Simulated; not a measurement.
Ionisation ladder of holmium, from Ho44+ to Ho65+. Each ion is in the ground configuration listed by NIST, and IE = E(next ion) - E(this ion). Method: scalar-relativistic Kohn-Sham, BLYP, spin-polarised, spherical densities, finite nucleus; open shells are filled with parallel spins first (spin-orbit coupling, left out, can overturn this in heavy ions); Fermi nuclear charge, rms radius 5.2022 fm; computed with a radial shooting solver on a logarithmic mesh with Libxc functionals.

Ho44+: configuration [Ar] 3d5; E (hartree) -11068.7677; IE, Delta-SCF (eV) 3627.7; -e(HOMO) (eV) 3570.4; HOMO 3d up; IE, NIST (eV) 3592; kind theory; error (eV) +35.7
Ho45+: configuration [Ar] 3d4; E (hartree) -10935.4539; IE, Delta-SCF (eV) 3745.8; -e(HOMO) (eV) 3688.0; HOMO 3d up; IE, NIST (eV) 3760; kind theory; error (eV) -14.2
Ho46+: configuration [Ar] 3d3; E (hartree) -10797.7970; IE, Delta-SCF (eV) 3865.0; -e(HOMO) (eV) 3806.7; HOMO 3d up; IE, NIST (eV) 3880; kind theory; error (eV) -15.0
Ho47+: configuration [Ar] 3d2; E (hartree) -10655.7595; IE, Delta-SCF (eV) 3985.1; -e(HOMO) (eV) 3926.4; HOMO 3d up; IE, NIST (eV) 4009; kind theory; error (eV) -23.9
Ho48+: configuration [Ar] 3d1; E (hartree) -10509.3089; IE, Delta-SCF (eV) 4105.9; -e(HOMO) (eV) 4046.9; HOMO 3d up; IE, NIST (eV) 4131; kind theory; error (eV) -25.1
Ho49+: configuration [Ar]; E (hartree) -10358.4203; IE, Delta-SCF (eV) 4539.8; -e(HOMO) (eV) 4488.7; HOMO 3p; IE, NIST (eV) 4469; kind theory; error (eV) +70.8
Ho50+: configuration [Ne] 3s2 3p5; E (hartree) -10191.5863; IE, Delta-SCF (eV) 4645.9; -e(HOMO) (eV) 4595.1; HOMO 3p down; IE, NIST (eV) 4576; kind theory; error (eV) +69.9
Ho51+: configuration [Ne] 3s2 3p4; E (hartree) -10020.8532; IE, Delta-SCF (eV) 4750.6; -e(HOMO) (eV) 4700.6; HOMO 3p down; IE, NIST (eV) 4693; kind theory; error (eV) +57.6
Ho52+: configuration [Ne] 3s2 3p3; E (hartree) -9846.2707; IE, Delta-SCF (eV) 4889.1; -e(HOMO) (eV) 4836.2; HOMO 3p up; IE, NIST (eV) 4802; kind theory; error (eV) +87.1
Ho53+: configuration [Ne] 3s2 3p2; E (hartree) -9666.6011; IE, Delta-SCF (eV) 4998.2; -e(HOMO) (eV) 4945.7; HOMO 3p up; IE, NIST (eV) 5135; kind theory; error (eV) -136.8
Ho54+: configuration [Ne] 3s2 3p1; E (hartree) -9482.9194; IE, Delta-SCF (eV) 5105.7; -e(HOMO) (eV) 5054.1; HOMO 3p up; IE, NIST (eV) 5258; kind theory; error (eV) -152.3
Ho55+: configuration [Ne] 3s2; E (hartree) -9295.2897; IE, Delta-SCF (eV) 5510.2; -e(HOMO) (eV) 5464.1; HOMO 3s; IE, NIST (eV) 5494; kind theory; error (eV) +16.2
Ho56+: configuration [Ne] 3s1; E (hartree) -9092.7936; IE, Delta-SCF (eV) 5628.3; -e(HOMO) (eV) 5580.9; HOMO 3s up; IE, NIST (eV) 5611; kind theory; error (eV) +17.3
Ho57+: configuration [Ne]; E (hartree) -8885.9576; IE, Delta-SCF (eV) 12775.0; -e(HOMO) (eV) 12633.3; HOMO 2p; IE, NIST (eV) 12495; kind theory; error (eV) +280.0
Ho58+: configuration [He] 2s2 2p5; E (hartree) -8416.4839; IE, Delta-SCF (eV) 13067.6; -e(HOMO) (eV) 12926.7; HOMO 2p down; IE, NIST (eV) 12790; kind theory; error (eV) +277.6
Ho59+: configuration [He] 2s2 2p4; E (hartree) -7936.2600; IE, Delta-SCF (eV) 13355.1; -e(HOMO) (eV) 13217.3; HOMO 2p down; IE, NIST (eV) 13116; kind theory; error (eV) +239.1
Ho60+: configuration [He] 2s2 2p3; E (hartree) -7445.4681; IE, Delta-SCF (eV) 13745.1; -e(HOMO) (eV) 13597.4; HOMO 2p up; IE, NIST (eV) 13417; kind theory; error (eV) +328.1
Ho61+: configuration [He] 2s2 2p2; E (hartree) -6940.3449; IE, Delta-SCF (eV) 14047.5; -e(HOMO) (eV) 13900.7; HOMO 2p up; IE, NIST (eV) 14639; kind theory; error (eV) -591.5
Ho62+: configuration [He] 2s2 2p1; E (hartree) -6424.1102; IE, Delta-SCF (eV) 14344.2; -e(HOMO) (eV) 14200.9; HOMO 2p up; IE, NIST (eV) 14998; kind theory; error (eV) -653.8
Ho63+: configuration [He] 2s2; E (hartree) -5896.9698; IE, Delta-SCF (eV) 15483.3; -e(HOMO) (eV) 15373.1; HOMO 2s; IE, NIST (eV) 15448; kind theory; error (eV) +35.3
Ho64+: configuration [He] 2s1; E (hartree) -5327.9696; IE, Delta-SCF (eV) 15778.9; -e(HOMO) (eV) 15665.9; HOMO 2s up; IE, NIST (eV) 15745.8; kind theory; error (eV) +33.1
Ho65+: configuration [He]; E (hartree) -4748.1069; IE, Delta-SCF (eV) 63975; -e(HOMO) (eV) 63518; HOMO 1s; IE, NIST (eV) 63772.4; kind theory; error (eV) +202.6

Reference values: NIST Atomic Spectra Database (exp. = measured, semi-emp. = semi-empirical, theory = theoretical value adopted there). The ionisation energy per charge of the ion left behind rises most, in proportion, at Ho65+ ([He]), from 242.75 to 969.32 eV. Open shells are spherical and high-spin; term and fine-structure splittings are not resolved. Spin-orbit splitting is averaged out at the scalar-relativistic level.

Run times: 23 timed runs behind this took 0.03 to 0.14 s of wall time each (median 0.1 s), on one thread (processor not recorded).
